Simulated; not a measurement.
The gradient vanishes at this geometry of PH4 (point group C2v).

```xyz
5

P     -0.1553    -0.2689     0.0000
H     -0.2169    -0.3756     1.5108
H     -0.2169    -0.3756    -1.5108
H      1.2280    -0.0288     0.0000
H     -0.6390     1.0491     0.0000
```
Charge 0, spin multiplicity 2.

Minimum or saddle, according to CAM-B3LYP/def2-TZVP, unrestricted?

Minimum. Modes (cm⁻¹): 826, 904, 999, 1127, 1207, 1484, 1814, 2483, 2496. At this point <S²> = 0.76.
